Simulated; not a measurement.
**Molecular dynamics of ClGe3H7**

input.yaml

```yaml
crystal:
  periodic: [false, false, false]
  atoms:
    - { symbol: Ge, position_ang: [-0.166479, 0.01192, -0.298262] }
    - { symbol: Cl, position_ang: [-0.139985, 0.145228, 2.00015] }
    - { symbol: H, position_ang: [1.278116, 0.413353, -0.666885] }
    - { symbol: Ge, position_ang: [-1.410135, 2.05287, -0.360021] }
    - { symbol: H, position_ang: [-2.269604, 2.203792, 0.895073] }
    - { symbol: H, position_ang: [-0.193622, 3.026528, -0.551327] }
    - { symbol: H, position_ang: [-2.419092, 2.179557, -1.473747] }
    - { symbol: Ge, position_ang: [-0.748867, -2.361837, -0.975892] }
    - { symbol: H, position_ang: [-0.935898, -3.284419, 0.2009] }
    - { symbol: H, position_ang: [-2.106012, -2.242501, -1.879648] }
    - { symbol: H, position_ang: [0.40651, -2.913702, -1.782636] }
basis:
  gaussian: { orbitals: def2-SVP }
hamiltonian:
  xc: pbe
md:
  timestep: 0.5
  n_steps: 100
  ensemble: nve
  temperature: 700.0
  initial_velocities: maxwell_boltzmann
  seed: 922864
```

Launched with:

```bash
$ dft run input.yaml --threads 4 --pin off --max-ram 5120MiB --backend cpu --events-out ev --progress --plain --runs-dir out
```

It goes on from the last frame of an earlier run, with new velocities.

Output, in part (one step line in 2, the closing report, with atoms numbered from 0):

```
md step     0: t =     0.00 fs  T =   700.0 K  F+E_penalty+E_count = -182135.67150720 eV  E_kin = 0.814338 eV  conserved = -182134.85716920 eV  (26 SCF iters)
md step     2: t =     1.00 fs  T =   659.1 K  F+E_penalty+E_count = -182135.62334134 eV  E_kin = 0.766802 eV  conserved = -182134.85653932 eV  (25 SCF iters)
md step     4: t =     2.00 fs  T =   611.8 K  F+E_penalty+E_count = -182135.56756470 eV  E_kin = 0.711777 eV  conserved = -182134.85578737 eV  (25 SCF iters)
md step     6: t =     3.00 fs  T =   595.0 K  F+E_penalty+E_count = -182135.54801064 eV  E_kin = 0.692213 eV  conserved = -182134.85579785 eV  (24 SCF iters)
md step     8: t =     4.00 fs  T =   609.4 K  F+E_penalty+E_count = -182135.56543329 eV  E_kin = 0.708919 eV  conserved = -182134.85651476 eV  (24 SCF iters)
md step    10: t =     5.00 fs  T =   621.7 K  F+E_penalty+E_count = -182135.58029716 eV  E_kin = 0.723286 eV  conserved = -182134.85701161 eV  (25 SCF iters)
md step    12: t =     6.00 fs  T =   606.1 K  F+E_penalty+E_count = -182135.56198540 eV  E_kin = 0.705106 eV  conserved = -182134.85687906 eV  (25 SCF iters)
md step    14: t =     7.00 fs  T =   565.0 K  F+E_penalty+E_count = -182135.51381473 eV  E_kin = 0.657314 eV  conserved = -182134.85650117 eV  (25 SCF iters)
md step    16: t =     8.00 fs  T =   514.6 K  F+E_penalty+E_count = -182135.45488388 eV  E_kin = 0.598629 eV  conserved = -182134.85625448 eV  (25 SCF iters)
md step    18: t =     9.00 fs  T =   466.7 K  F+E_penalty+E_count = -182135.39909972 eV  E_kin = 0.542976 eV  conserved = -182134.85612326 eV  (25 SCF iters)
md step    20: t =    10.00 fs  T =   428.4 K  F+E_penalty+E_count = -182135.35437535 eV  E_kin = 0.498404 eV  conserved = -182134.85597169 eV  (27 SCF iters)
md step    22: t =    11.00 fs  T =   407.0 K  F+E_penalty+E_count = -182135.32931716 eV  E_kin = 0.473511 eV  conserved = -182134.85580631 eV  (25 SCF iters)
md step    24: t =    12.00 fs  T =   410.3 K  F+E_penalty+E_count = -182135.33306975 eV  E_kin = 0.477324 eV  conserved = -182134.85574547 eV  (25 SCF iters)
md step    26: t =    13.00 fs  T =   440.6 K  F+E_penalty+E_count = -182135.36843659 eV  E_kin = 0.512516 eV  conserved = -182134.85592012 eV  (25 SCF iters)
md step    28: t =    14.00 fs  T =   488.2 K  F+E_penalty+E_count = -182135.42430779 eV  E_kin = 0.567932 eV  conserved = -182134.85637567 eV  (25 SCF iters)
md step    30: t =    15.00 fs  T =   530.4 K  F+E_penalty+E_count = -182135.47402472 eV  E_kin = 0.617083 eV  conserved = -182134.85694181 eV  (25 SCF iters)
md step    32: t =    16.00 fs  T =   541.6 K  F+E_penalty+E_count = -182135.48725805 eV  E_kin = 0.630099 eV  conserved = -182134.85715872 eV  (25 SCF iters)
md step    34: t =    17.00 fs  T =   515.7 K  F+E_penalty+E_count = -182135.45658877 eV  E_kin = 0.599957 eV  conserved = -182134.85663189 eV  (25 SCF iters)
md step    36: t =    18.00 fs  T =   482.4 K  F+E_penalty+E_count = -182135.41695729 eV  E_kin = 0.561221 eV  conserved = -182134.85573633 eV  (25 SCF iters)
md step    38: t =    19.00 fs  T =   486.1 K  F+E_penalty+E_count = -182135.42103967 eV  E_kin = 0.565517 eV  conserved = -182134.85552240 eV  (25 SCF iters)
md step    40: t =    20.00 fs  T =   537.3 K  F+E_penalty+E_count = -182135.48131605 eV  E_kin = 0.625045 eV  conserved = -182134.85627068 eV  (25 SCF iters)
md step    42: t =    21.00 fs  T =   600.1 K  F+E_penalty+E_count = -182135.55515150 eV  E_kin = 0.698111 eV  conserved = -182134.85704079 eV  (27 SCF iters)
md step    44: t =    22.00 fs  T =   634.5 K  F+E_penalty+E_count = -182135.59523398 eV  E_kin = 0.738113 eV  conserved = -182134.85712102 eV  (25 SCF iters)
md step    46: t =    23.00 fs  T =   631.2 K  F+E_penalty+E_count = -182135.59100496 eV  E_kin = 0.734243 eV  conserved = -182134.85676156 eV  (25 SCF iters)
md step    48: t =    24.00 fs  T =   603.9 K  F+E_penalty+E_count = -182135.55902399 eV  E_kin = 0.702586 eV  conserved = -182134.85643796 eV  (25 SCF iters)
md step    50: t =    25.00 fs  T =   568.3 K  F+E_penalty+E_count = -182135.51732380 eV  E_kin = 0.661075 eV  conserved = -182134.85624846 eV  (25 SCF iters)
md step    52: t =    26.00 fs  T =   534.4 K  F+E_penalty+E_count = -182135.47770741 eV  E_kin = 0.621632 eV  conserved = -182134.85607543 eV  (25 SCF iters)
md step    54: t =    27.00 fs  T =   511.5 K  F+E_penalty+E_count = -182135.45089650 eV  E_kin = 0.595015 eV  conserved = -182134.85588113 eV  (25 SCF iters)
md step    56: t =    28.00 fs  T =   509.5 K  F+E_penalty+E_count = -182135.44846468 eV  E_kin = 0.592713 eV  conserved = -182134.85575126 eV  (25 SCF iters)
md step    58: t =    29.00 fs  T =   534.7 K  F+E_penalty+E_count = -182135.47783062 eV  E_kin = 0.622018 eV  conserved = -182134.85581262 eV  (25 SCF iters)
md step    60: t =    30.00 fs  T =   583.2 K  F+E_penalty+E_count = -182135.53465008 eV  E_kin = 0.678495 eV  conserved = -182134.85615497 eV  (25 SCF iters)
md step    62: t =    31.00 fs  T =   637.3 K  F+E_penalty+E_count = -182135.59813918 eV  E_kin = 0.741430 eV  conserved = -182134.85670870 eV  (25 SCF iters)
md step    64: t =    32.00 fs  T =   670.0 K  F+E_penalty+E_count = -182135.63658012 eV  E_kin = 0.779448 eV  conserved = -182134.85713214 eV  (28 SCF iters)
md step    66: t =    33.00 fs  T =   663.1 K  F+E_penalty+E_count = -182135.62841090 eV  E_kin = 0.771461 eV  conserved = -182134.85695009 eV  (25 SCF iters)
md step    68: t =    34.00 fs  T =   629.0 K  F+E_penalty+E_count = -182135.58794515 eV  E_kin = 0.731790 eV  conserved = -182134.85615524 eV  (25 SCF iters)
md step    70: t =    35.00 fs  T =   607.6 K  F+E_penalty+E_count = -182135.56241806 eV  E_kin = 0.706841 eV  conserved = -182134.85557738 eV  (25 SCF iters)
md step    72: t =    36.00 fs  T =   626.9 K  F+E_penalty+E_count = -182135.58525261 eV  E_kin = 0.729324 eV  conserved = -182134.85592860 eV  (25 SCF iters)
md step    74: t =    37.00 fs  T =   671.6 K  F+E_penalty+E_count = -182135.63798235 eV  E_kin = 0.781255 eV  conserved = -182134.85672729 eV  (25 SCF iters)
md step    76: t =    38.00 fs  T =   703.3 K  F+E_penalty+E_count = -182135.67531827 eV  E_kin = 0.818233 eV  conserved = -182134.85708510 eV  (25 SCF iters)
md step    78: t =    39.00 fs  T =   702.0 K  F+E_penalty+E_count = -182135.67359249 eV  E_kin = 0.816682 eV  conserved = -182134.85691033 eV  (25 SCF iters)
md step    80: t =    40.00 fs  T =   672.6 K  F+E_penalty+E_count = -182135.63907761 eV  E_kin = 0.782440 eV  conserved = -182134.85663723 eV  (25 SCF iters)
md step    82: t =    41.00 fs  T =   627.2 K  F+E_penalty+E_count = -182135.58614784 eV  E_kin = 0.729694 eV  conserved = -182134.85645397 eV  (25 SCF iters)
md step    84: t =    42.00 fs  T =   575.5 K  F+E_penalty+E_count = -182135.52576849 eV  E_kin = 0.669511 eV  conserved = -182134.85625769 eV  (24 SCF iters)
md step    86: t =    43.00 fs  T =   527.5 K  F+E_penalty+E_count = -182135.46969474 eV  E_kin = 0.613697 eV  conserved = -182134.85599785 eV  (25 SCF iters)
md step    88: t =    44.00 fs  T =   496.3 K  F+E_penalty+E_count = -182135.43311981 eV  E_kin = 0.577350 eV  conserved = -182134.85576978 eV  (25 SCF iters)
md step    90: t =    45.00 fs  T =   492.9 K  F+E_penalty+E_count = -182135.42919083 eV  E_kin = 0.573468 eV  conserved = -182134.85572263 eV  (25 SCF iters)
md step    92: t =    46.00 fs  T =   519.2 K  F+E_penalty+E_count = -182135.46003176 eV  E_kin = 0.604052 eV  conserved = -182134.85597965 eV  (25 SCF iters)
md step    94: t =    47.00 fs  T =   561.4 K  F+E_penalty+E_count = -182135.50966755 eV  E_kin = 0.653121 eV  conserved = -182134.85654618 eV  (25 SCF iters)
md step    96: t =    48.00 fs  T =   591.2 K  F+E_penalty+E_count = -182135.54490523 eV  E_kin = 0.687731 eV  conserved = -182134.85717422 eV  (25 SCF iters)
md step    98: t =    49.00 fs  T =   579.9 K  F+E_penalty+E_count = -182135.53198332 eV  E_kin = 0.674654 eV  conserved = -182134.85732887 eV  (25 SCF iters)
md step   100: t =    50.00 fs  T =   524.9 K  F+E_penalty+E_count = -182135.46734608 eV  E_kin = 0.610689 eV  conserved = -182134.85665675 eV  (28 SCF iters)
Total energy: -182135.46739122 eV, -6693.3549707734 hartree
Atom 0 at    -0.259418    -0.015511    -0.206279 Å, force    -0.345141     0.023263    -0.665016 eV/Å
Atom 1 at    -0.012666    -0.001232     1.962128 Å, force    -0.129882    -0.105455     0.589618 eV/Å
Atom 2 at     1.216432     0.165832    -0.627832 Å, force     0.313326    -0.097297    -0.267005 eV/Å
Atom 3 at    -1.431015     2.254126    -0.434814 Å, force     0.951367    -1.733234     1.554401 eV/Å
Atom 4 at    -2.643104     1.773292     0.349894 Å, force    -0.723094     0.350057    -0.057210 eV/Å
Atom 5 at    -0.565405     3.121471     0.498706 Å, force     0.071855     0.125975     0.031776 eV/Å
Atom 6 at    -1.504409     2.853364    -1.771488 Å, force    -0.397716     0.514730    -1.364162 eV/Å
Atom 7 at    -0.709393    -2.461411    -0.976318 Å, force    -0.769538     1.669677    -1.192257 eV/Å
Atom 8 at     0.004200    -3.258426     0.021043 Å, force     0.561999    -1.023590     1.290907 eV/Å
Atom 9 at    -2.131831    -3.043185    -1.412294 Å, force     0.621950     0.381630     0.315600 eV/Å
Atom 10 at     0.263713    -2.428994    -2.187052 Å, force    -0.155124    -0.105757    -0.236651 eV/Å
Dipole moment:    -0.240701     0.048627    -0.435634 e Å
```

All steps were run. The conserved energy stayed within 0.16 meV per atom of its start (net change 0.047 meV per atom), so the integration is sound. A run of 0.05 ps of so small a system gives no equilibrium averages.

The same pairs are bonded in the first frame and the last. Pairs count as bonded within 1.25 times the sum of covalent radii (0.12 Å more for H–H).

Last frame:

```xyz
11
Properties=species:S:1:pos:R:3
Ge -0.259 -0.015 -0.206
Cl -0.013 -0.001 1.962
H 1.216 0.166 -0.628
Ge -1.431 2.254 -0.435
H -2.643 1.773 0.350
H -0.565 3.122 0.499
H -1.504 2.853 -1.772
Ge -0.709 -2.461 -0.976
H 0.004 -3.258 0.021
H -2.132 -3.043 -1.412
H 0.264 -2.429 -2.187
```

Time of the run: 110 s on 4 threads of Intel(R) Xeon(R) Platinum 8488C (Sapphire Rapids) (shared host), peak memory 0.27 GiB.
